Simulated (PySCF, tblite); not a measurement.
A database entry of computed molecular properties. Lists by class give the value and the number of equivalent atoms.

```json
{
 "formula": "CH5O2SSi",
 "smiles": "CS(=O)(=O)[SiH2]",
 "inchi": "InChI=1S/CH5O2SSi/c1-4(2,3)5/h5H2,1H3",
 "charge": 0,
 "multiplicity": 2,
 "geometry_level": "GFN2-xTB",
 "atoms_angstrom": [
  ["C", -1.175, 0.368, -0.428],
  ["S", -0.083, -0.456, 0.801],
  ["O", -0.219, 0.274, 2.042],
  ["O", -0.434, -1.86, 0.802],
  ["Si", 1.989, -0.229, 0.045],
  ["H", -1.054, -0.136, -1.378],
  ["H", -2.187, 0.259, -0.06],
  ["H", -0.894, 1.411, -0.482],
  ["H", 1.927, -0.85, -1.281],
  ["H", 2.139, 1.224, -0.083]
 ],
 "electronic_structure_code": "PySCF",
 "results": {
  "GFN2-xTB geometry": {
   "point_group": "Cs",
   "rotational_constants_GHz": [4.409, 2.527, 2.438]
  },
  "GFN2-xTB harmonic vibrations, gas phase": {
   "strongest_ir_bands_cm-1_km_per_mol_modes": [
    [652.4, 139.2, 1],
    [712.4, 209.8, 1],
    [817.9, 97.0, 1],
    [1095.6, 284.3, 1],
    [1220.3, 373.2, 1],
    [2258.7, 412.8, 1]
   ],
   "zpe_kcal_per_mol": 37.4
  },
  "UKS B3LYP, pcH-1 on C H O S Si, non-relativistic, mean-field spin-orbit, GIAO": {
   "g_iso": 2.00329,
   "g_tensor": [2.00234, 2.00297, 2.00457],
   "s2": 0.752,
   "a_iso_by_class_MHz": [
    ["29Si", -627.6, 1],
    ["1H", 61.5, 2],
    ["13C", 25.5, 1],
    ["33S", 8.2, 1],
    ["1H", 7.4, 3]
   ],
   "spin_populations_mulliken_by_atom": [0.02, 0.02, 0.0, 0.0, 0.92, 0.0, 0.01, 0.0, 0.01, 0.01]
  }
 }
}
```

g_iso is shifted by about +980 ppm from the free-electron value 2.002319; the principal values span 0.0022. The zero-point energy, half the sum of the 24 harmonic wavenumbers, equals 13080 cm⁻¹ or 156 kJ/mol. At 9.50 GHz, hν = g·μB·B₀ (B₀ the magnetic field) puts the centre of the isotropic spectrum, to first order, at 338.8 mT.

 In GFN2-xTB open shells enter through the occupations alone, without spin polarisation, so single modes can be far off. Hyperfine couplings depend on the geometry, which wasn't re-optimised at a DFT level. Couplings of like nuclei are plain means over topologically equivalent atoms, as if these changed places fast (by rotation of a methyl-like group, say); in this geometry the members of some sets differ.

One conformer stands for the species.

Wall time of the runs with 10 atoms in the input: PySCF, 34 s. They ran on one thread of Arm Neoverse V1. The hosts were shared with other jobs, which can slow a run.
